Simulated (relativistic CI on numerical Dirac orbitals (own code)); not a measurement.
# Energy levels of Es IX

Method of calculation: Dirac-Coulomb-Breit CI, orbitals from a KLI potential per configuration, QED by a radiative potential, unscaled Slater integrals (own radial code, finite nucleus).

CI space (outside the closed core [Xe] 4f14 5d10): 5f5 6s2 6p6, 5f7 6s2 6p4, 5f4 6s2 6p6 6d, 5f7 6s 6p5, 5f4 6s2 6p6 7s, 5f3 6s2 6p6 7s2. Levels of other configurations are missing.

```
No.  Configuration  Term     J  E (cm⁻¹)   %  Next component (%)  Lifetime (s)
  1    5f7 6s2 6p4  10P°  11/2       0.0  65              30 8D°              
  2    5f5 6s2 6p6   6H°   5/2    2774.8  52              29 4G°              
  3    5f5 6s2 6p6   6H°   7/2   11566.4  71              19 4G°      2.31e-02
  4    5f7 6s2 6p4   8P°   9/2   12190.0  36             25 10P°      4.74e-02
  5    5f5 6s2 6p6   6F°   5/2   17463.2  33              18 4F°      1.99e-02
  6    5f5 6s2 6p6   6F°   3/2   18319.6  57              21 4F°      5.03e-02
  7    5f5 6s2 6p6   6H°   9/2   18614.0  77               9 4G°      3.39e-02
  8    5f5 6s2 6p6   6F°   1/2   19575.0  72              19 4D°      4.18e+00
  9    5f5 6s2 6p6   6H°  11/2   23914.4  69              13 4I°      8.53e-02
 10    5f5 6s2 6p6   6F°   7/2   24850.3  52              17 4F°      2.69e-02
 11    5f7 6s2 6p4   8P°   7/2   27087.9  26              21 8D°      1.22e-02
 12    5f5 6s2 6p6   6H°  13/2   27750.5  52              23 4I°      3.18e-01
 13    5f5 6s2 6p6   4I°  15/2   28076.7  21              18 6H°              
 14    5f5 6s2 6p6   6F°   9/2   31350.1  61              12 4F°      5.15e-02
 15    5f5 6s2 6p6   6F°   5/2   32994.0  42              17 2F°      4.11e-03
 16    5f7 6s2 6p4   8D°  11/2   34900.0  26              25 6F°      5.11e-03
 17    5f7 6s2 6p4   6P°   3/2   35579.6  49              19 8D°              
 18    5f5 6s2 6p6   6H°  15/2   36112.9  35              34 4M°      2.89e-02
 19    5f5 6s2 6p6   6F°  11/2   36730.5  48              22 4G°      5.08e-02
 20    5f5 6s2 6p6   4F°   3/2   37044.7  65              24 6F°      5.76e-03
 21    5f7 6s2 6p4   6P°   5/2   37649.9  30              26 8D°      2.93e-02
 22    5f5 6s2 6p6   4I°   9/2   38211.8  54              19 2H°      6.08e-03
 23    5f7 6s2 6p4   8S°   7/2   38491.9  36              17 6P°      2.64e-02
 24    5f7 6s2 6p4   8D°   9/2   38797.1  19              17 8P°      1.86e-03
 25    5f5 6s2 6p6   4L°  13/2   38974.7  42              22 6H°      1.55e-02
 26    5f5 6s2 6p6   4K°  11/2   39052.9  41              15 6F°      9.68e-03
 27    5f5 6s2 6p6   4P°   5/2   39553.2  28              22 6P°      6.99e-03
 28    5f5 6s2 6p6   4G°   7/2   42175.1  39              19 6F°      5.97e-03
 29    5f7 6s2 6p4   8H°   3/2   42697.7  42              33 6G°      1.31e-01
 30    5f7 6s2 6p4   8D°   9/2   42908.7  17              14 6F°      5.11e-03
 31    5f7 6s2 6p4   8K°  21/2   43082.6  59              33 6L°              
 32    5f7 6s2 6p4   8H°   7/2   43333.1  18              11 6G°              
 33    5f5 6s2 6p6   4M°  17/2   43684.3  61              16 4L°      1.72e-02
 34    5f7 6s2 6p4   8H°   5/2   43738.0  42              26 6G°      1.50e-01
 35    5f5 6s2 6p6   2P°   1/2   43981.9  63              15 6F°      5.86e-03
 36    5f5 6s2 6p6   6P°   3/2   45212.4  47              31 4P°      2.41e-02
 37    5f7 6s2 6p4   8F°  13/2   45827.4  22              19 6G°      4.40e-02
 38    5f7 6s2 6p4   8H°   7/2   46406.4  18              14 8P°      7.05e-02
 39    5f7 6s2 6p4   8H°  11/2   46467.1  16              14 8I°      1.99e-02
 40    5f7 6s2 6p4   8H°   9/2   46640.7  32              13 6H°      2.03e-02
 41    5f7 6s2 6p4   8K°  19/2   46994.5  49              19 6L°      3.82e-01
 42    5f7 6s2 6p4   8K°  17/2   48138.3  36              18 8I°      2.94e+00
 43    5f7 6s2 6p4   8K°  15/2   48331.5  23              18 8I°      2.52e-01
 44    5f5 6s2 6p6   4G°   9/2   48453.1  44              27 4H°      1.51e-02
 45    5f5 6s2 6p6   4L°  15/2   48915.9  42              26 4K°      1.88e-02
```

Energies count from the lowest computed level; ° marks odd parity; lifetimes are radiative, by E1, M1, E2 decay to levels of this space only; some are left blank where a channel outside the calculation adds to the decay or the decay crosses a small, uncertain gap.

The mean weight of the leading LS term, summed over parents, in these 45 levels is 43 %, and that of the leading jj configuration (from the same eigenvectors) 50 %.

At this charge configurations can still be misplaced by up to about 7 % of their energy. Terms inside the open d or f shell come out 10 to 20 % too wide with unscaled integrals. Levels and lines within the n = 5 or 6 shells can be off by up to 10 % or somewhat more, and those that change n by about 2 %, since core polarisation is missing. Levels that differ in their count of f electrons can be misplaced by several ten thousand cm⁻¹, since the correlation energy of f electrons is missing or only estimated; rates across such gaps can be off by orders of magnitude. The computed lowest level isn't the tabulated ground level, which NIST ASD gives as 5f5 6H°5/2.

LS names give the leading component of a level, which can be under half, so a name can repeat, a term be missing and a line seem to break the LS rules.

Time and hardware: the run behind this needed 41 s of wall time on one thread (processor not recorded).
